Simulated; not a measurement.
`CSBO` + SiH₄ → `CSB[SiH3]` + H₂O at 700 K and 1 bar (formal exchange of groups at a B–O bond).

Isolated molecules relaxed with PBE0-D4/def2-TZVP; ΔE leaves out vibrations. CCSD(T)/CBS adds triple-zeta CCSD(T) − MP2 to the extrapolated MP2 energy (def2 sets, frozen cores). This one scheme is used for every species. Each species was taken in one conformer, which may not be the lowest.

```
    species  CCSD(T)/CBS energy (Eh)  H − E (kJ/mol)  S (J/(mol·K))
     `CSBO`               -538.87828           239.0          411.6
       SiH₄               -291.46306           115.5          252.9
`CSB[SiH3]`               -753.91766           279.9          471.0
        H₂O                -76.37941            80.5          218.4
```

H − E and S are ideal-gas, rigid-rotor, harmonic terms from PBE0-D4/def2-TZVP, for one conformer and one mirror image of each species. 1 Eh = 2625.50 kJ/mol, R = 8.31446 J/(mol·K).

By hand: ΔE, ΔH, ΔS and ΔG.

ΔE = (-753.91766) + (-76.37941) − (-538.87828) − (-291.46306) = 0.04427 Eh = 116.2 kJ/mol. Δ(H − E) = 279.9 + 80.5 − 239.0 − 115.5 = 5.9, so ΔH = 122.1 kJ/mol. ΔS = 471.0 + 218.4 − 411.6 − 252.9 = 24.9 J/(mol·K). ΔG = 122.1 − 700 × (24.9)/1000 = 104.7 kJ/mol.

By hand: the equilibrium constant, and the temperature at which ΔG would vanish if ΔH and ΔS stayed fixed.

log₁₀ K = −ΔG/(RT ln 10) = -7.8. ΔG = 0 at ΔH/ΔS = 4904 K, far beyond where these terms or the molecules hold.

ΔH outweighs TΔS. A doubt of 5 kJ/mol in ΔE shifts log₁₀ K by 0.4 here. Other conformers and mirror images would add mixing entropy, several J/(mol·K) or more a flexible species. Modes under 60 cm⁻¹, often nearly free rotors, make the harmonic entropy too high. These are equilibria of isolated gas molecules and say nothing of rates. Largest T1 diagnostic: 0.015 (customary marks: 0.02 for closed shells, 0.045 for open ones).

Wall times of runs on species here (3 to 11 atoms): PBE0-D4/def2-TZVP relaxation (4 runs), 0.8 s to 1.9 min each; PBE0-D4/def2-TZVP vibrational analysis (4 runs), 0.8 s to 3.2 min each. They ran on 2 threads of Arm Neoverse V2 (where recorded). Some hosts were shared, and the program was a development build.
